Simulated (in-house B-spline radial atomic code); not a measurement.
Configurations of Rf3+, with energies counted from [Rn] 5f14 7s1. Method: Dirac-Hartree-Fock, average of configuration, Fermi nucleus of rms radius 5.95324 fm. Calculated with a radial B-spline atomic code at the basis-set limit. Energies include first-order Breit, QED and recoil terms.

Occupations are held fixed; configurations that lie above the ionisation limit could autoionise.

```json
{"configuration": "[Rn] 5f14 (6f7/2)1", "E - E(ref) (eV)": "17.057", "highest orbital": "6f7/2", "its <r> (bohr)": "4.577"}
{"configuration": "[Rn] 5f14 (9d3/2)1", "E - E(ref) (eV)": "24.236", "highest orbital": "9d3/2", "its <r> (bohr)": "12.31"}
{"configuration": "[Rn] 5f14 (10d5/2)1", "E - E(ref) (eV)": "26.003", "highest orbital": "10d5/2", "its <r> (bohr)": "17.33"}
{"configuration": "[Rn] (5f5/2)6 (5f7/2)7 7s1 (10g7/2)1", "E - E(ref) (eV)": "48.493", "highest orbital": "10g7/2", "its <r> (bohr)": "34.7"}
{"configuration": "[Xe] 4f14 (5d3/2)4 (5d5/2)5 5f14 6s2 6p6 7s1 (7g9/2)1", "E - E(ref) (eV)": "204.78", "highest orbital": "7g9/2", "its <r> (bohr)": "15.68"}
```

Task: Order these further configurations by energy, lowest first.
A. [Rn] 5f14 (9p3/2)1
B. [Xe] 4f14 (5d3/2)3 (5d5/2)6 5f14 6s2 6p6 7s1 (11f5/2)1
C. [Rn] (5f5/2)5 (5f7/2)8 7s1 (11d3/2)1
D. [Rn] (5f5/2)6 (5f7/2)7 7s1 (9g9/2)1
E. [Rn] 5f14 (8f5/2)1

Result: A (22.566 eV), E (24.543 eV), D (47.977 eV), C (50.032 eV), B (225.03 eV).

Task: How far above the reference does [Xe] 4f14 5d10 5f14 6s2 (6p1/2)2 (6p3/2)3 7s2 lie?

Result: 31.055 eV; its least bound orbital is 7s1/2 with <r> = 2.72 bohr.

Run times: 12 timed runs behind this took 2.5 to 8.3 s of wall time each (median 2.7 s), on one thread (processor not recorded).
